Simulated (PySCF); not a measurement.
# At+: excitation energy

At+ [Xe] 4f14 5d10 6s2 6p4 (3P) → At+ [Xe] 4f14 5d10 6s1 6p4 7s1 (5P), as a difference of total energies. Computed with PySCF 2.14 in aug-cc-pVQZ-PP with one added diffuse shell each of s, p, d, f, g type with ECP60MDF (8s8p6d4f3g, 117 functions), with a scalar-relativistic core potential. Correlated levels: valence: 5s2 5p6 5d10 frozen. The calculations carry no spin-orbit coupling.

```tsv
method	excitation energy (cm⁻¹)
UHF	173220
LDA	182480
PBE	179530
PBE0	180200
r2SCAN	181160
r2SCANh	181150
TPSSh	180760
M06-2X	178920
MP2 (valence)	172230
SCS-MP2 (valence)	173400
```

Spin-orbit coupling is strong in these open shells (close to jj coupling). The scalar numbers leave it out and a first-order estimate fails, so it can dominate the gap to the real levels.

The upper state lies above the first ionisation limit, where it may autoionise and the basis confines it. A Rydberg-like electron needs more diffuse functions than a valence basis has.

The promoted electron is Rydberg-like, and one or two diffuse shells describe it only roughly, which tends to raise the upper state.
